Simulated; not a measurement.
Consider the redistribution: `P[SiH2]CCl` + `C[Se][SiH2]O` → `O[SiH2][SiH2]CCl` + `C[Se]P`.

Program: an electronic-structure code. Geometries: PBE0-D4/def2-TZVP. ΔE: electronic, gas phase. CBS: MP2 limit from def2 TZ/QZ plus the TZ coupled-cluster correction, frozen cores. For Se outer-core shells are correlated without core-valence functions, which leaves a few kJ/mol of doubt a bond. Scalar relativity is left out up to krypton. One conformer a species, not always the lowest.

```json
{"species": "`P[SiH2]CCl`", "CCSD(T)/CBS(def2) energy (Eh)": "-1131.45718"}
{"species": "`C[Se][SiH2]O`", "CCSD(T)/CBS(def2) energy (Eh)": "-2806.69023"}
{"species": "`O[SiH2][SiH2]CCl`", "CCSD(T)/CBS(def2) energy (Eh)": "-1155.41326"}
{"species": "`C[Se]P`", "CCSD(T)/CBS(def2) energy (Eh)": "-2782.70431"}
```

Q: Work out ΔE.

A: ΔE = (-1155.41326) + (-2782.70431) − (-1131.45718) − (-2806.69023) = 0.02984 Eh = +0.81 eV.

Largest T1 diagnostic among the species: 0.012.

From PBE to PBE0 (25 % exact exchange), in def2-TZVPP and without D4, ΔE moves by +0.05 eV.

Wall times of runs on species here (8 to 12 atoms): PBE0-D4/def2-TZVPP single point (4 runs), 2.5 to 5 s each; CCSD(T)/def2-TZVPP single point (4 runs), 78 s to 7 min each. They ran on 2 to 4 threads of Arm Neoverse V1 or Arm Neoverse V2. The hosts were shared, so the times are rough. The program was a development build.
